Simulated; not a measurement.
**Th(NH)2 in a box, plane waves**

DFT PBE, scalar-relativistic, plane waves, PAW, molecule in a box. The geometry was relaxed with Gaussian bases (PBE; Th Stuttgart RSC 1997 with ECP60, N def2-SVP, H def2-SVP).

```yaml
crystal:
  lattice:
    - [10.88, 0.0, 0.0]
    - [0.0, 9.03, 0.0]
    - [0.0, 0.0, 13.68]
  atoms:
    - { symbol: Th, position: [0.58598346, 0.49833887, 0.50011477] }
    - { symbol: "N", position: [0.48459743, 0.50040089, 0.62160453] }
    - { symbol: H, position: [0.41360294, 0.50184496, 0.67128216] }
    - { symbol: "N", position: [0.48459743, 0.50040089, 0.378625] }
    - { symbol: H, position: [0.41360294, 0.50184496, 0.32894737] }
basis:
  ecutwfc: 420
  ecutrho_ratio: 4
kpoints:
  mp_grid: { grid: [1, 1, 1] }
hamiltonian:
  xc: pbe
scf:
  occupations: { method: gaussian, width: 0.01 }
output:
  forces: true
  eigenvalues: true
  populations: true
  hubbard: { sites: [{ species: Th, l: f }] }
```

Command:
```sh
dft run input.yaml --threads 2 --pin off --max-ram 5120MiB --backend cpu --events-out ev --progress --plain --runs-dir out
```
It took 2.8 s on 2 threads of Arm Neoverse V1, with other jobs on the host, peak memory 0.79 GiB.

(1) How does the SCF go?

(2) Which levels lie next to the highest filled one (eV, counted from it)?

(3) How is the f shell of Th1 filled?

(4) What forces are left at this geometry, relaxed with Gaussian bases (eV/Å)?

The highest of the empty levels listed lie near the vacuum level and may be states of the box.

No other spin state of this charge was computed.

Answers

(1) 
```
SCF iter   1: F=—  HF=-14032.708015 eV  |F-HF|=—  |Δ(HF+E_count)|=         —  Δρ=4.14e-3
preconditioner: auto → Resta (q_TF=auto, 1.395 Å⁻¹)  ε∞=1.5  [insulator: Δε(μ)=2.397 eV  Ē_g=4.772 eV  σ=0.010 eV  W_gap=1.00  n_s
SCF iter   2: F=—  HF=-14032.693428 eV  |F-HF|=—  |Δ(HF+E_count)|=   1.46e-2  Δρ=3.38e-3
SCF iter   3: F=—  HF=-14032.676990 eV  |F-HF|=—  |Δ(HF+E_count)|=   1.64e-2  Δρ=1.45e-3
SCF iter   4: F=—  HF=-14032.678556 eV  |F-HF|=—  |Δ(HF+E_count)|=   1.57e-3  Δρ=4.59e-4
SCF iter   5: F=—  HF=-14032.680917 eV  |F-HF|=—  |Δ(HF+E_count)|=   2.36e-3  Δρ=1.17e-4
SCF iter   6: F=—  HF=-14032.681370 eV  |F-HF|=—  |Δ(HF+E_count)|=   4.53e-4  Δρ=2.89e-5
SCF iter   7: F=—  HF=-14032.681391 eV  |F-HF|=—  |Δ(HF+E_count)|=   2.08e-5  Δρ=6.35e-6
SCF iter   8: F=-14032.681392 eV  HF=-14032.681392 eV  |F-HF|=9.56e-8  |Δ(HF+E_count)|=   1.65e-6  Δρ=1.35e-6
```

(2) Filled: -16.43, -15.76, -11.63, -11.17, -3.57, -2.57, -0.62, -0.14, -0.13, 0.00. Empty: 2.03, 3.41, 3.43, 3.93, 4.03.

(3) Natural occupations, full = 1; each spin alike: 0.00, 0.00, 0.04, 0.05, 0.08, 0.10, 0.15; in all 0.85 e.

(4) 
```
Th   0.02  0.00  0.00
N   -0.16  0.00  0.21
H    0.14  0.00 -0.15
N   -0.16  0.00 -0.21
H    0.14  0.00  0.15
```
